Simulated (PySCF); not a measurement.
Identify the unknown among the candidates.

All candidates are C4H7N3S.

| technique | computed result |
| --- | --- |
| Polarisability | 89.0 au [PBE0/def2-SVPD] |
| 13C NMR | chemical shifts (computed TMS as zero) by class: 177.1 (1 C), 125.3 (1 C), 44.8 (2 C) ppm [GIAO PBE0/pcSseg-1] |
| Dipole | 6.10 D [PBE0/def2-SVPD] |
| UV, strongest line | among the 6 lowest singlet transitions: S2 at 4.82 eV (257 nm, f = 0.177) [TDDFT PBE0/def2-SVPD] |
| Rotational structure | rotational constants A, B, C: 3.560, 1.458, 1.051 GHz [GFN2-xTB] |
| 1H NMR | chemical shifts (computed TMS as zero) by class: 7.75 (1 H), 3.07 (6 H) ppm [GIAO PBE0/pcSseg-1] |

Electronic properties: PySCF, gas phase, density fitting. Levels stand in brackets. Geometry: GFN2-xTB; no solvent, vibrations or thermal averaging. NMR classes are plain means over equivalent atoms (diastereotopic ones count apart unless rotation or inversion swaps them), as if these changed places fast.

Question: Which candidate is it?
A. `CN(C)c1cnns1`
B. `CSc1cnnn1C`
C. `CSc1nncn1C`
D. `CSc1n[nH]nc1C`
E. `CSc1cnn(C)n1`

Answer: A. It is `CN(C)c1cnns1`. Numbering: `[CH3:1][N:2]([CH3:3])[c:4]1[cH:5][n:6][n:7][s:8]1`. Its formula, C4H7N3S, gives 3 degrees of unsaturation: 1 ring and 2 π bonds in the structure found (Kekulé form). 4 carbons fall into 3 classes; from least to most shielded: aromatic carbon bearing nitrogen [C4] (177.1 ppm), aromatic CH next to a ring nitrogen [C5] (125.3 ppm), N-methyl carbon [C1/C3] (44.8 ppm, 2 C, up to 6.3 ppm apart in this geometry). Hydrogen classes from least to most shielded: 1 H on an aromatic CH next to a ring nitrogen, C5 (7.75 ppm), 6 H on 2 N-methyl carbons, C1/C3 (3.07 ppm, a mean of values up to 0.6 ppm apart in this geometry). The optimised geometry has point group C1 and is an asymmetric top.

The others, at the same levels:
- `CSc1cnnn1C` fails: it has 4 carbon classes against 3; its computed 13C shifts are 141.9 (1 C), 131.5 (1 C), 34.3 (1 C), 19.7 (1 C) ppm, 1H shifts are 7.28 (1 H), 3.97 (3 H), 2.59 (3 H) ppm and rotational constant A is 3.158 GHz (against 3.560 GHz).
- `CSc1n[nH]nc1C` fails: it has 4 carbon classes against 3; its computed 13C shifts are 150.5 (1 C), 143.5 (1 C), 19.3 (1 C), 12.0 (1 C) ppm, 1H shifts are 10.44 (1 H), 2.59 (3 H), 2.41 (3 H) ppm and rotational constant A is 3.033 GHz (against 3.560 GHz).
- `CSc1nncn1C` fails: it has 4 carbon classes against 3; its computed 13C shifts are 156.3 (1 C), 147.0 (1 C), 30.3 (1 C), 19.3 (1 C) ppm, 1H shifts are 7.68 (1 H), 3.55 (3 H), 2.86 (3 H) ppm and static isotropic polarisability is 87.3 au (against 89.0 au).
- `CSc1cnn(C)n1` fails: it has 4 carbon classes against 3; its computed 13C shifts are 151.8 (1 C), 134.5 (1 C), 41.4 (1 C), 19.3 (1 C) ppm, 1H shifts are 7.37 (1 H), 4.17 (3 H), 2.56 (3 H) ppm and rotational constant A is 4.146 GHz (against 3.560 GHz).

Each candidate is one conformer, not necessarily the lowest. Dipoles, sizes and rotational constants follow the conformer. The torsions of the flexible species, by atom-mapped SMILES:
- `[CH3:1][N:2]([CH3:3])[c:4]1[cH:5][n:6][n:7][s:8]1`: C1–N2–C4–C5 -17°
- `[CH3:1][S:2][c:3]1[cH:4][n:5][n:6][n:7]1[CH3:8]`: C1–S2–C3–C4 0°
- `[CH3:1][S:2][c:3]1[n:4][nH:5][n:6][c:7]1[CH3:8]`: C1–S2–C3–N4 0°
- `[CH3:1][S:2][c:3]1[n:4][n:5][cH:6][n:7]1[CH3:8]`: C1–S2–C3–N4 0°
- `[CH3:1][S:2][c:3]1[cH:4][n:5][n:6]([CH3:7])[n:8]1`: C1–S2–C3–C4 -179°

Timing: 10 timed runs behind this (inputs of 15 atoms) took 43 s to 2.7 min of wall time each (median 69 s), on one thread of Arm Neoverse V1 or Intel Xeon Platinum 8488C (where recorded). Of these: PBE0/pcSseg-1 NMR shielding (5 runs), 65 to 75 s each; TDDFT PBE0/def2-SVPD (3 runs), 43 s to 2.7 min each. The times give a sense of scale, and aren't a controlled comparison. Some hosts were shared with other jobs.
